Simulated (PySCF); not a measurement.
Species: In(OMe2)F3, C₂H₆F₃InO.
Structure used (PBE0-D3(BJ)/def2-SVP), in Å, numbered top down from 1:
```xyz
13
C2H6F3InO angstrom
In    -0.0321    0.2675   -2.0100
O     -0.0035   -0.0159    0.1965
C     -1.0220   -0.7384    0.8683
C      1.0589    0.4824    0.9933
H     -1.6632   -1.1753    0.0920
H     -1.6031   -0.0693    1.5232
H     -0.5737   -1.5488    1.4652
H      0.6989    1.2814    1.6614
H      1.4945   -0.3358    1.5889
H      1.8168    0.8676    0.2997
F      1.9195    0.4098   -2.0673
F     -1.0318    1.9157   -2.3022
F     -1.0288   -1.3931   -2.2868
```

Computed with PBE0-D3(BJ)/def2-SVP geometry optimisation, gas phase, def2 core potentials past Kr (PySCF 2.14.0).

Which atoms are bound to In1, and at what distances?

4 atoms: F12 1.950 Å, F13 1.956 Å, F11 1.958 Å, O2 2.225 Å. The nearest atom not counted as bound is H10, at 3.02 Å (others tie with it).

List the angles at In1.

```
      angle  degrees  distance of the outer atoms (Å)
F11–In1–F13    124.4                             3.46
F11–In1–F12    116.4                             3.32
F12–In1–F13    115.8                             3.31
 O2–In1–F12    105.2                             3.32
 O2–In1–F13     92.2                             3.02
 O2–In1–F11     91.5                             3.00
```

Describe the arrangement about In1 in numbers.

Angles from 91.5° to 124.4°; τ4 = (360° − α − β)/141° = 0.84 with α and β the two widest (0 for a square, 1 for a tetrahedron).

What are the other bond lengths?

O2–C3, O2–C4 1.418 Å; C3–H5 and 5 like bonds 1.100 Å.

Give some angles away from the centre.

In1–O2–C3 121.7°, C3–O2–C4 116.8°.

What are the rotational constants (commonest isotopes, rigid rotor)?

A = 1915, B = 1261, C = 1089 MHz: an asymmetric top.

Charge 0, singlet. Stationary, but not proved a minimum.

Run time: the PBE0-D3(BJ)/def2-SVP geometry optimisation behind this (13 atoms in its input) needed 4.3 min of wall time on one thread of Arm Neoverse V2, with a peak memory of 0.6 GiB. The host was shared, so the time is rough.
